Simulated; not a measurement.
## Nudged elastic band run: AlF3H6N2

The input (input.yaml):

```yaml
crystal:
  periodic: [false, false, false]
  atoms:
    - { symbol: Al, position_ang: [-0.126888, -1.659846, 0.474709] }
    - { symbol: "N", position_ang: [-1.125119, -0.154234, -0.36336] }
    - { symbol: F, position_ang: [-0.069344, -2.809309, -0.763809] }
    - { symbol: F, position_ang: [-1.059397, -2.01969, 1.838195] }
    - { symbol: H, position_ang: [1.475322, 0.944354, 0.258989] }
    - { symbol: F, position_ang: [1.384337, -0.940767, 0.830888] }
    - { symbol: H, position_ang: [-0.4781, 0.704732, -0.397827] }
    - { symbol: "N", position_ang: [0.946797, 1.712648, -0.192195] }
    - { symbol: H, position_ang: [-1.970379, 0.086666, 0.171869] }
    - { symbol: H, position_ang: [-1.425856, -0.383829, -1.320321] }
    - { symbol: H, position_ang: [1.500362, 2.016996, -1.004061] }
    - { symbol: H, position_ang: [0.948066, 2.502282, 0.467023] }
basis:
  gaussian: { orbitals: def2-SVP }
hamiltonian:
  xc: revpbe
  dispersion: d4
neb:
  order_check: false
  images: 9
  f_tol: 0.05
  max_iterations: 60
  final_atoms:
    - { symbol: Al, position_ang: [-0.12489322, -1.69701212, 0.4874087] }
    - { symbol: "N", position_ang: [-1.06120718, -0.12021908, -0.34018575] }
    - { symbol: F, position_ang: [-0.09777434, -2.79130278, -0.79671197] }
    - { symbol: F, position_ang: [-1.12219434, -2.04217659, 1.80388535] }
    - { symbol: H, position_ang: [1.50585371, 0.93908114, 0.27721245] }
    - { symbol: F, position_ang: [1.37036164, -0.97522748, 0.86871592] }
    - { symbol: H, position_ang: [-0.39316134, 0.68518864, -0.35380374] }
    - { symbol: "N", position_ang: [1.35375481, 1.88110851, -0.106279] }
    - { symbol: H, position_ang: [-1.89615249, 0.15734269, 0.1946623] }
    - { symbol: H, position_ang: [-1.35810711, -0.31317546, -1.30701394] }
    - { symbol: H, position_ang: [1.19862584, 1.87740443, -1.11671922] }
    - { symbol: H, position_ang: [0.62469504, 2.3989911, 0.3889289] }
  initial_path:
    images:
      - { positions_ang: [[-0.126888, -1.659846, 0.474709], [-1.125119, -0.154234, -0.36336], [-0.069344, -2.809309, -0.763809], [-1.059397, -2.01969, 1.838195], [1.475322, 0.944354, 0.258989], [1.384337, -0.940767, 0.830888], [-0.4781, 0.704732, -0.397827], [0.946797, 1.712648, -0.192195], [-1.970379, 0.086666, 0.171869], [-1.425856, -0.383829, -1.320321], [1.500362, 2.016996, -1.004061], [0.948066, 2.502282, 0.467023]] }
      - { positions_ang: [[-0.14369057, -1.68396539, 0.47577458], [-1.1456012, -0.12483739, -0.37591702], [-0.02417367, -2.81964538, -0.75058739], [-1.02422954, -2.04806698, 1.85561192], [1.45875991, 0.85737176, 0.28380582], [1.4091128, -0.87434574, 0.83047234], [-0.43733707, 0.75173319, -0.39598965], [0.9328809, 1.68884781, -0.19286277], [-1.98340555, 0.13248105, 0.1553556], [-1.43951887, -0.33851216, -1.33440353], [1.47309133, 1.98159576, -1.01151123], [0.92391253, 2.47734647, 0.46035134]] }
      - { positions_ang: [[-0.16049313, -1.70808478, 0.47684016], [-1.1660834, -0.09544078, -0.38847404], [0.02099665, -2.82998176, -0.73736579], [-0.98906209, -2.07644397, 1.87302884], [1.44219782, 0.77038952, 0.30862263], [1.4338886, -0.80792447, 0.83005668], [-0.39657414, 0.79873438, -0.39415229], [0.91896479, 1.66504761, -0.19353054], [-1.99643209, 0.17829611, 0.1388422], [-1.45318174, -0.29319531, -1.34848607], [1.44582066, 1.94619551, -1.01896147], [0.89975906, 2.45241094, 0.45367968]] }
      - { positions_ang: [[-0.1772957, -1.73220417, 0.47790574], [-1.18656561, -0.06604417, -0.40103105], [0.06616698, -2.84031814, -0.72414418], [-0.95389463, -2.10482095, 1.89044576], [1.42563573, 0.68340728, 0.33343945], [1.45866441, -0.74150321, 0.82964102], [-0.35581121, 0.84573556, -0.39231494], [0.90504869, 1.64124742, -0.19419831], [-2.00945864, 0.22411116, 0.1223288], [-1.46684461, -0.24787847, -1.3625686], [1.41854999, 1.91079527, -1.0264117], [0.87560559, 2.42747541, 0.44700802]] }
      - { positions_ang: [[-0.19409826, -1.75632356, 0.47897131], [-1.20704781, -0.03664757, -0.41358807], [0.11133731, -2.85065451, -0.71092257], [-0.91872717, -2.13319793, 1.90786268], [1.40907365, 0.59642504, 0.35825627], [1.48344021, -0.67508194, 0.82922536], [-0.31504828, 0.89273675, -0.39047758], [0.89113258, 1.61744723, -0.19486608], [-2.02248518, 0.26992621, 0.1058154], [-1.48050748, -0.20256162, -1.37665114], [1.39127932, 1.87539503, -1.03386194], [0.85145212, 2.40253988, 0.44033636]] }
      - { positions_ang: [[-0.21090083, -1.78044295, 0.48003689], [-1.22753001, -0.00725096, -0.42614509], [0.15650764, -2.86099089, -0.69770097], [-0.88355972, -2.16157491, 1.9252796], [1.39251156, 0.5094428, 0.38307308], [1.50821601, -0.60866068, 0.8288097], [-0.27428535, 0.93973794, -0.38864023], [0.87721648, 1.59364704, -0.19553385], [-2.03551173, 0.31574126, 0.089302], [-1.49417035, -0.15724478, -1.39073367], [1.36400865, 1.83999478, -1.04131217], [0.82729865, 2.37760434, 0.4336647]] }
      - { positions_ang: [[-0.19369931, -1.76375678, 0.48151125], [-1.19426544, -0.02984458, -0.40895322], [0.10565124, -2.84705327, -0.71750317], [-0.93128664, -2.13769525, 1.90100075], [1.41517999, 0.59537047, 0.36190096], [1.48064514, -0.68197404, 0.83679094], [-0.29806055, 0.88882808, -0.38167293], [0.97252414, 1.65113933, -0.17768288], [-2.00763988, 0.28406155, 0.11037406], [-1.4669577, -0.18843092, -1.37398972], [1.33093209, 1.84747671, -1.05639358], [0.78677793, 2.3818817, 0.42471754]] }
      - { positions_ang: [[-0.17649778, -1.74707062, 0.48298561], [-1.16100088, -0.05243821, -0.39176135], [0.05479485, -2.83311565, -0.73730537], [-0.97901357, -2.11381558, 1.8767219], [1.43784842, 0.68129814, 0.34072883], [1.45307426, -0.7552874, 0.84477219], [-0.32183575, 0.83791822, -0.37470563], [1.06783181, 1.70863163, -0.15983191], [-1.97976803, 0.25238183, 0.13144612], [-1.43974506, -0.21961705, -1.35724578], [1.29785552, 1.85495864, -1.07147499], [0.74625721, 2.38615905, 0.41577038]] }
      - { positions_ang: [[-0.15929626, -1.73038445, 0.48445997], [-1.12773631, -0.07503183, -0.37456949], [0.00393845, -2.81917802, -0.75710757], [-1.02674049, -2.08993592, 1.85244305], [1.46051685, 0.7672258, 0.31955671], [1.42550339, -0.82860076, 0.85275343], [-0.34561094, 0.78700836, -0.36773834], [1.16313947, 1.76612392, -0.14198094], [-1.95189618, 0.22070212, 0.15251818], [-1.41253241, -0.25080319, -1.34050183], [1.26477896, 1.86244057, -1.0865564], [0.70573648, 2.3904364, 0.40682322]] }
      - { positions_ang: [[-0.14209474, -1.71369829, 0.48593433], [-1.09447175, -0.09762546, -0.35737762], [-0.04691794, -2.8052404, -0.77690977], [-1.07446742, -2.06605625, 1.8281642], [1.48318528, 0.85315347, 0.29838458], [1.39793252, -0.90191412, 0.86073468], [-0.36938614, 0.7360985, -0.36077104], [1.25844714, 1.82361622, -0.12412997], [-1.92402434, 0.1890224, 0.17359024], [-1.38531976, -0.28198932, -1.32375788], [1.2317024, 1.8699225, -1.10163781], [0.66521576, 2.39471375, 0.39787606]] }
      - { positions_ang: [[-0.12489322, -1.69701212, 0.4874087], [-1.06120718, -0.12021908, -0.34018575], [-0.09777434, -2.79130278, -0.79671197], [-1.12219434, -2.04217659, 1.80388535], [1.50585371, 0.93908114, 0.27721245], [1.37036164, -0.97522748, 0.86871592], [-0.39316134, 0.68518864, -0.35380374], [1.35375481, 1.88110851, -0.106279], [-1.89615249, 0.15734269, 0.1946623], [-1.35810711, -0.31317546, -1.30701394], [1.19862584, 1.87740443, -1.11671922], [0.62469504, 2.3989911, 0.3889289]] }
```

Run as:

```bash
$ dft run input.yaml --threads 2 --pin off --max-ram 3072MiB --backend cpu --events-out ev --progress --plain --runs-dir out
```

Output, in part (warnings, iteration lines, the closing report on the highest movable image, with atoms numbered from 0):

```
NEB end point (image 0): max|allowed force component| = 6.619e-3 eV/Å (the criterion of neb.relax_end_points is 1.000e-2)
NEB end point (image 10): max|allowed force component| = 2.234e-2 eV/Å (the criterion of neb.relax_end_points is 1.000e-2)
NEB iter   1: max|band force component| = 7.750e0 eV/Å  barrier→ = 2.0630 eV  barrier← = 1.5951 eV  Δτ_max = 0.2000 Å  (312 SCF iters)
NEB iter   2: max|band force component| = 2.848e0 eV/Å  barrier→ = 1.0487 eV  barrier← = 0.5808 eV  Δτ_max = 0.2000 Å  (273 SCF iters)
NEB iter   3: max|band force component| = 3.305e0 eV/Å  barrier→ = 0.7844 eV  barrier← = 0.3164 eV  Δτ_max = 0.0998 Å  (290 SCF iters)
NEB iter   4: max|band force component| = 1.164e0 eV/Å  barrier→ = 0.5221 eV  barrier← = 0.0542 eV  Δτ_max = 0.1942 Å  (257 SCF iters)
NEB iter   5: max|band force component| = 1.687e0 eV/Å  barrier→ = 0.4679 eV  barrier← = 0.0000 eV  Δτ_max = 0.0985 Å  (261 SCF iters)
NEB iter   6: max|band force component| = 8.633e-1 eV/Å  barrier→ = 0.4679 eV  barrier← = 0.0000 eV  Δτ_max = 0.1970 Å  (254 SCF iters)
NEB iter   7: max|band force component| = 4.100e0 eV/Å  barrier→ = 0.4679 eV  barrier← = 0.0000 eV  Δτ_max = 0.0973 Å  (257 SCF iters)
NEB iter   8: max|band force component| = 1.422e0 eV/Å  barrier→ = 0.4679 eV  barrier← = 0.0000 eV  Δτ_max = 0.2000 Å  (254 SCF iters)
NEB iter   9: max|band force component| = 7.632e-1 eV/Å  barrier→ = 0.5604 eV  barrier← = 0.0925 eV  Δτ_max = 0.2000 Å  (267 SCF iters)
NEB iter  10: max|band force component| = 2.661e0 eV/Å  barrier→ = 1.1933 eV  barrier← = 0.7254 eV  Δτ_max = 0.0975 Å  (281 SCF iters)
NEB iter  11: max|band force component| = 8.613e-1 eV/Å  barrier→ = 0.5956 eV  barrier← = 0.1277 eV  Δτ_max = 0.1962 Å  (257 SCF iters)
NEB iter  12: max|band force component| = 1.148e0 eV/Å  barrier→ = 0.4830 eV  barrier← = 0.0151 eV  Δτ_max = 0.1855 Å  (260 SCF iters)
NEB iter  13: max|band force component| = 4.669e-1 eV/Å  barrier→ = 0.4726 eV  barrier← = 0.0046 eV  CI = image 9  Δτ_max = 0.1846 Å  (263 SCF iters)
NEB iter  14: max|band force component| = 6.332e-1 eV/Å  barrier→ = 0.4944 eV  barrier← = 0.0265 eV  CI = image 7  Δτ_max = 0.1063 Å  (269 SCF iters)
NEB iter  15: max|band force component| = 4.706e-1 eV/Å  barrier→ = 0.4937 eV  barrier← = 0.0258 eV  CI = image 6  Δτ_max = 0.1056 Å  (249 SCF iters)
NEB iter  16: max|band force component| = 5.730e-1 eV/Å  barrier→ = 0.5152 eV  barrier← = 0.0473 eV  CI = image 4  Δτ_max = 0.0539 Å  (251 SCF iters)
NEB iter  17: max|band force component| = 8.405e-1 eV/Å  barrier→ = 0.4934 eV  barrier← = 0.0255 eV  CI = image 4  Δτ_max = 0.0499 Å  (257 SCF iters)
NEB iter  18: max|band force component| = 1.049e0 eV/Å  barrier→ = 0.4817 eV  barrier← = 0.0137 eV  CI = image 4  Δτ_max = 0.1035 Å  (256 SCF iters)
NEB iter  19: max|band force component| = 5.670e-1 eV/Å  barrier→ = 0.4790 eV  barrier← = 0.0111 eV  CI = image 6  Δτ_max = 0.1604 Å  (251 SCF iters)
NEB iter  20: max|band force component| = 2.537e-1 eV/Å  barrier→ = 0.4751 eV  barrier← = 0.0072 eV  CI = image 6  Δτ_max = 0.2000 Å  (253 SCF iters)
NEB iter  21: max|band force component| = 6.189e-1 eV/Å  barrier→ = 0.6009 eV  barrier← = 0.1330 eV  CI = image 9  Δτ_max = 0.1004 Å  (256 SCF iters)
NEB iter  22: max|band force component| = 9.581e-1 eV/Å  barrier→ = 0.6082 eV  barrier← = 0.1402 eV  CI = image 9  Δτ_max = 0.1011 Å  (253 SCF iters)
NEB iter  23: max|band force component| = 1.295e0 eV/Å  barrier→ = 0.5928 eV  barrier← = 0.1249 eV  CI = image 9  Δτ_max = 0.1000 Å  (250 SCF iters)
NEB iter  24: max|band force component| = 9.731e-1 eV/Å  barrier→ = 0.5282 eV  barrier← = 0.0603 eV  CI = image 9  Δτ_max = 0.1980 Å  (250 SCF iters)
NEB iter  25: max|band force component| = 8.595e-1 eV/Å  barrier→ = 0.5069 eV  barrier← = 0.0390 eV  CI = image 9  Δτ_max = 0.1004 Å  (265 SCF iters)
NEB iter  26: max|band force component| = 5.795e-1 eV/Å  barrier→ = 0.4949 eV  barrier← = 0.0270 eV  CI = image 9  Δτ_max = 0.1007 Å  (252 SCF iters)
NEB iter  27: max|band force component| = 4.746e-1 eV/Å  barrier→ = 0.4928 eV  barrier← = 0.0249 eV  CI = image 9  Δτ_max = 0.1002 Å  (251 SCF iters)
NEB iter  28: max|band force component| = 3.692e-1 eV/Å  barrier→ = 0.4878 eV  barrier← = 0.0199 eV  CI = image 9  Δτ_max = 0.1999 Å  (255 SCF iters)
NEB iter  29: max|band force component| = 1.843e-1 eV/Å  barrier→ = 0.4982 eV  barrier← = 0.0303 eV  CI = image 9  Δτ_max = 0.1327 Å  (248 SCF iters)
NEB iter  30: max|band force component| = 1.784e-1 eV/Å  barrier→ = 0.4926 eV  barrier← = 0.0247 eV  CI = image 9  Δτ_max = 0.0445 Å  (256 SCF iters)
NEB iter  31: max|band force component| = 1.271e-1 eV/Å  barrier→ = 0.4929 eV  barrier← = 0.0250 eV  CI = image 9  Δτ_max = 0.0340 Å  (251 SCF iters)
NEB iter  32: max|band force component| = 7.249e-2 eV/Å  barrier→ = 0.4928 eV  barrier← = 0.0249 eV  CI = image 9  Δτ_max = 0.0224 Å  (234 SCF iters)
NEB iter  33: max|band force component| = 6.568e-2 eV/Å  barrier→ = 0.4910 eV  barrier← = 0.0230 eV  CI = image 9  Δτ_max = 0.0826 Å  (238 SCF iters)
NEB iter  34: max|band force component| = 1.926e-1 eV/Å  barrier→ = 0.4805 eV  barrier← = 0.0126 eV  CI = image 9  Δτ_max = 0.1889 Å  (250 SCF iters)
NEB iter  35: max|band force component| = 4.349e-1 eV/Å  barrier→ = 0.4547 eV  barrier← = -0.0132 eV  CI = image 9  Δτ_max = 0.1986 Å  (246 SCF iters)
NEB iter  36: max|band force component| = 5.653e-1 eV/Å  barrier→ = 0.4121 eV  barrier← = -0.0558 eV  CI = image 9  Δτ_max = 0.1985 Å  (246 SCF iters)
NEB iter  37: max|band force component| = 4.655e-1 eV/Å  barrier→ = 0.3759 eV  barrier← = -0.0921 eV  CI = image 9  Δτ_max = 0.1998 Å  (247 SCF iters)
NEB iter  38: max|band force component| = 6.088e-1 eV/Å  barrier→ = 0.3564 eV  barrier← = -0.1115 eV  CI = image 9  Δτ_max = 0.1995 Å  (249 SCF iters)
NEB iter  39: max|band force component| = 4.940e-1 eV/Å  barrier→ = 0.4044 eV  barrier← = -0.0636 eV  CI = image 9  Δτ_max = 0.1985 Å  (243 SCF iters)
NEB iter  40: max|band force component| = 4.473e-1 eV/Å  barrier→ = 0.3990 eV  barrier← = -0.0689 eV  CI = image 9  Δτ_max = 0.1137 Å  (247 SCF iters)
NEB iter  41: max|band force component| = 3.857e-1 eV/Å  barrier→ = 0.4311 eV  barrier← = -0.0368 eV  CI = image 9  Δτ_max = 0.0797 Å  (255 SCF iters)
NEB iter  42: max|band force component| = 2.257e-1 eV/Å  barrier→ = 0.4465 eV  barrier← = -0.0214 eV  CI = image 9  Δτ_max = 0.0716 Å  (254 SCF iters)
NEB iter  43: max|band force component| = 1.375e-1 eV/Å  barrier→ = 0.4591 eV  barrier← = -0.0088 eV  CI = image 9  Δτ_max = 0.0489 Å  (249 SCF iters)
NEB iter  44: max|band force component| = 7.616e-2 eV/Å  barrier→ = 0.4646 eV  barrier← = -0.0034 eV  CI = image 9  Δτ_max = 0.0264 Å  (254 SCF iters)
NEB iter  45: max|band force component| = 5.911e-2 eV/Å  barrier→ = 0.4685 eV  barrier← = 0.0005 eV  CI = image 9  Δτ_max = 0.0229 Å  (262 SCF iters)
NEB iter  46: max|band force component| = 5.343e-2 eV/Å  barrier→ = 0.4692 eV  barrier← = 0.0012 eV  CI = image 9  Δτ_max = 0.0241 Å  (258 SCF iters)
NEB iter  47: max|band force component| = 2.484e-2 eV/Å  barrier→ = 0.4691 eV  barrier← = 0.0012 eV  CI = image 9  Δτ_max = 0.0000 Å  (504 SCF iters)
Total energy: -17817.30917152 eV, -654.7740350475 hartree
Atom 0 at    -0.122375    -1.693157     0.471464 Å, force    -0.007033    -0.005681    -0.003660 eV/Å
Atom 1 at    -1.052327    -0.122715    -0.363818 Å, force     0.003827    -0.005975    -0.007190 eV/Å
Atom 2 at    -0.091155    -2.803648    -0.799302 Å, force    -0.001389    -0.001593    -0.000509 eV/Å
Atom 3 at    -1.111251    -2.031910     1.796539 Å, force    -0.001821    -0.000348     0.002656 eV/Å
Atom 4 at     1.488144     0.915346     0.299831 Å, force     0.003477     0.006711    -0.005837 eV/Å
Atom 5 at     1.378464    -0.976737     0.847238 Å, force     0.011901     0.004302     0.004742 eV/Å
Atom 6 at    -0.380539     0.688352    -0.358495 Å, force    -0.005094     0.005748     0.012743 eV/Å
Atom 7 at     1.283882     1.847733    -0.076311 Å, force    -0.016495    -0.017373    -0.000837 eV/Å
Atom 8 at    -1.899300     0.148241     0.155019 Å, force     0.001797     0.003470     0.000337 eV/Å
Atom 9 at    -1.329396    -0.312120    -1.337147 Å, force    -0.002215     0.000367    -0.001190 eV/Å
Atom 10 at     1.207957     1.922993    -1.088681 Å, force     0.009839     0.010112     0.007128 eV/Å
Atom 11 at     0.627695     2.417626     0.453763 Å, force     0.003207     0.000261    -0.008383 eV/Å
Dipole moment:    -0.649225     1.023712    -0.557994 e Å
```

The forces met the threshold. The top lies less than 8 meV above the higher end, about what the thresholds resolve: that end is a shoulder or a very shallow well. A vibrational analysis at the climbing image gives one clearly imaginary mode, 355i cm⁻¹: a first-order saddle point.

Final band:

| image | path coordinate (Å) | energy (kcal/mol) |
| --- | --- | --- |
| 0 | 0.00 | 0.0 |
| 1 | 0.09 | 0.1 |
| 2 | 0.18 | 0.3 |
| 3 | 0.27 | 0.7 |
| 4 | 0.36 | 1.6 |
| 5 | 0.45 | 3.7 |
| 6 | 0.54 | 6.6 |
| 7 | 0.63 | 9.0 |
| 8 | 0.72 | 10.4 |
| 9 | 0.81 | 10.8 |
| 10 | 0.93 | 10.8 |

Time of the run: 14 min on 2 threads of Arm Neoverse V2, on a shared host, peak memory 0.14 GiB.
